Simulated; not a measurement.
Db, 105 electrons, occupied as [Rn] 5f14 7s2 6d(up 1.5, down 1.5) (fractional occupations, a model configuration).

Calculated with a radial shooting solver on a logarithmic mesh with Libxc functionals: scalar-relativistic Kohn-Sham, r2SCAN, spin-polarised, spherical densities, finite nucleus; meta-GGA in the generalised Kohn-Sham scheme; Fermi nuclear charge, rms radius 5.96 fm (estimated from 0.836 A^(1/3) + 0.57 fm).

Energy parts (eV):
| part | energy |
|---|---|
| total | -1073573.69 |
| kinetic | 1351366.08 |
| electron-nucleus | -2799080.80 |
| Hartree | 390555.05 |
| exchange-correlation | -16414.02 |

Orbitals (lengths in bohr, moments of r in powers of bohr):
\begin{tabular}{lrrrr}
orbital & occ. & eigenvalue (eV) & <r^2> & <1/r> \\ \hline
1s & 2 & -161795.2 & 0.0001756 & 159.7 \\
2s & 2 & -31973.67 & 0.002574 & 37.75 \\
2p & 6 & -25055.81 & 0.002515 & 28.73 \\
3s & 2 & -8422.190 & 0.01659 & 13.68 \\
3p & 6 & -6551.560 & 0.01900 & 11.21 \\
3d & 10 & -5251.385 & 0.01608 & 10.19 \\
4s & 2 & -2318.896 & 0.07460 & 5.989 \\
4p & 6 & -1710.292 & 0.09102 & 5.047 \\
4d & 10 & -1212.367 & 0.09830 & 4.535 \\
4f & 14 & -726.2356 & 0.09110 & 4.185 \\
5s & 2 & -556.8186 & 0.2990 & 2.786 \\
5p & 6 & -360.0512 & 0.3911 & 2.337 \\
5d & 10 & -184.8046 & 0.5170 & 1.979 \\
6s & 2 & -85.4259 & 1.387 & 1.205 \\
6p & 6 & -37.9660 & 2.255 & 0.9185 \\
5f & 14 & -24.0364 & 0.9639 & 1.467 \\
7s & 2 & -6.5411 & 11.16 & 0.4005 \\
6d & 3 & -2.8805 & 7.878 & 0.5181 \\
\end{tabular}

The highest occupied level is 6d at -2.880 eV. The density falls to 0.001 e/bohr^3 at r = 4.91 bohr.

The run behind this took 0.38 s on one thread (processor not recorded).
